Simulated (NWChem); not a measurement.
# GaNH$_{6}$O; SMILES of its parts N.[OH][GaH2]

```xyz
9

Ga    -0.4123     0.2687    -0.0002
H     -1.1722     0.3097     1.3994
H     -1.1755     0.3090    -1.3981
O      1.3365     0.8774    -0.0028
H      1.4000     1.8477     0.0018
N      0.3895    -1.7121    -0.0017
H      1.0027    -1.7922    -0.8244
H     -0.2714    -2.4992    -0.0096
H      0.9920    -1.8008     0.8279
```
Atoms are numbered in this order, from 1.

This is a stationary point of PBE-D3(BJ)/def2-SVP (NWChem), point group Cs. 

Problem. Is it a minimum? If not, what does it relax to?

Solution. No. It has an imaginary frequency of 138i cm⁻¹. Following that mode (on a finer grid) lowers the energy by 1.4 kcal/mol and ends, with real frequencies alone, at point group C1:
```xyz
9

Ga    -0.5139     0.2752     0.0112
H     -1.4757     0.1558     1.2635
H     -0.9847     0.5487    -1.4821
O      1.1966     0.8671     0.4430
H      1.5055     1.5832    -0.1383
N      0.3581    -1.6921    -0.0508
H      0.3655    -2.1846    -0.9525
H      0.0765    -2.3531     0.6841
H      1.3139    -1.3482     0.1515
```
